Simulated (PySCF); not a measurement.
C6H14AlO2, charge -1, singlet, geometry from GFN2-xTB of the parent state (such geometries of metal compounds can be far from the true shape) (a state made from the parent by changing its charge) (in this run its highest filled SCF level lies above zero, so its values depend strongly on the basis, on diffuse functions most of all); DF-TPSS/3-21G (PySCF).

PySCF was given this input:
```python
from pyscf import gto, scf, dft

mol = gto.Mole()
mol.atom = '''
    Al   -0.06489000    0.07302100   -0.02164304
    O    -0.74167654   -0.06797055    1.48959386
    C    -1.34465538   -0.24542795    2.74564705
    C    -0.78590050   -1.50056456    3.41016958
    C    -2.85912552   -0.33458999    2.58033630
    H    -1.09825445    0.63133145    3.36187800
    H    -1.01834050   -2.37111511    2.80068553
    H    -1.21833972   -1.62994522    4.39941019
    H     0.29471361   -1.42029144    3.50172023
    H    -3.23045922    0.56210354    2.08971305
    H    -3.10940379   -1.19546240    1.96417409
    H    -3.34096176   -0.43557428    3.54988716
    O     0.65408158    0.53404850   -1.44728820
    C     1.31114141    0.86830031   -2.64279541
    C     1.03030390   -0.19881636   -3.69715278
    C     2.80849146    1.01122591   -2.38542695
    H     0.90903608    1.83231394   -2.98664233
    H     1.41972441   -1.15698343   -3.36006985
    H     1.50101617    0.06744395   -4.64045946
    H    -0.04219118   -0.29480770   -3.84904116
    H     2.98151368    1.76371456   -1.61958686
    H     3.21151133    0.06291010   -2.03652311
    H     3.32323263    1.30570156   -3.29689835
'''
mol.basis = '3-21g'
mol.charge = -1
mol.verbose = 4
mol.build()

mf = dft.RKS(mol)
mf.xc = 'tpss'
mf = mf.density_fit(auxbasis='def2-universal-jkfit')
mf.kernel()
```

### Question
Predict the main parts of the log of this PySCF run.

### Answer

```
PySCF version 2.14.0

[INPUT] verbose = 4
[INPUT] num. atoms = 23
[INPUT] num. electrons = 80
[INPUT] charge = -1
[INPUT] spin (= nelec alpha-beta = 2S) = 0
[INPUT] symmetry False subgroup None
[INPUT] Mole.unit = angstrom
[INPUT] Symbol           X                Y                Z      unit          X                Y                Z       unit  Magmom
[...]
nuclear repulsion = 508.152544416234
number of shells = 75
number of NR pGTOs = 189
number of NR cGTOs = 113
basis = 3-21g
ecp = {}

******** <class 'pyscf.df.df_jk.DFRKS'> ********
method = DFRKS
initial guess = minao
damping factor = 0
level_shift factor = 0
DIIS = <class 'pyscf.scf.diis.CDIIS'>
diis_start_cycle = 1
diis_space = 8
diis_damp = 0
SCF conv_tol = 1e-09
SCF conv_tol_grad = None
SCF max_cycles = 50
direct_scf = False
XC library pyscf.dft.libxc version 7.1.2
    S. Lehtola, C. Steigemann, M. J. T. Oliveira, and M. A. L. Marques,  SoftwareX 7, 1–5 (2018)
XC functionals = tpss
    J. Tao, J. P. Perdew, V. N. Staroverov, and G. E. Scuseria,  Phys. Rev. Lett. 91, 146401 (2003)
    J. P. Perdew, J. Tao, V. N. Staroverov, and G. E. Scuseria,  J. Chem. Phys. 120, 6898 (2004)
    J. Tao, J. P. Perdew, V. N. Staroverov, and G. E. Scuseria,  Phys. Rev. Lett. 91, 146401 (2003)
    J. P. Perdew, J. Tao, V. N. Staroverov, and G. E. Scuseria,  J. Chem. Phys. 120, 6898 (2004)
radial grids:
    Treutler-Ahlrichs [JCP 102, 346 (1995); DOI:10.1063/1.469408] (M4) radial grids

becke partition: Becke, JCP 88, 2547 (1988); DOI:10.1063/1.454033
pruning grids: <function nwchem_prune>
grids dens level: 3
symmetrized grids: False
atomic radii adjust function: <function treutler_atomic_radii_adjust>
small_rho_cutoff = 0
Set gradient conv threshold to 3.16228e-05
Initial guess from minao.
tot grids = 269368
init E= -626.773551006203
[...]
cycle= 1 E= -626.208850993388  delta_E= 0.565  |g|= 1.32  |ddm|= 4.64
[...]
cycle= 2 E= -622.967506270886  delta_E= 3.24  |g|= 3.74  |ddm|= 11.6
[...]
cycle= 3 E= -626.547184612646  delta_E= -3.58  |g|= 0.401  |ddm|= 10.9
[...]
cycle= 4 E= -626.574081930763  delta_E= -0.0269  |g|= 0.261  |ddm|= 0.881
[...]
cycle= 5 E= -626.590494740258  delta_E= -0.0164  |g|= 0.0317  |ddm|= 0.314
[...]
cycle= 6 E= -626.590594497431  delta_E= -9.98e-05  |g|= 0.029  |ddm|= 0.093
[...]
cycle= 7 E= -626.590788719147  delta_E= -0.000194  |g|= 0.00575  |ddm|= 0.0369
[...]
cycle= 8 E= -626.590799050646  delta_E= -1.03e-05  |g|= 0.00155  |ddm|= 0.0193
[...]
cycle= 9 E= -626.590800355797  delta_E= -1.31e-06  |g|= 0.000365  |ddm|= 0.00799
[...]
cycle= 10 E= -626.590800449552  delta_E= -9.38e-08  |g|= 0.000208  |ddm|= 0.0023
[...]
cycle= 11 E= -626.590800468133  delta_E= -1.86e-08  |g|= 1.4e-05  |ddm|= 0.000596
[...]
cycle= 12 E= -626.590800468207  delta_E= -7.48e-11  |g|= 5.15e-06  |ddm|= 6.47e-05
[...]
Extra cycle  E= -626.590800468187  delta_E= 2.07e-11  |g|= 7.32e-06  |ddm|= 5.27e-05
converged SCF energy = -626.590800468187
```
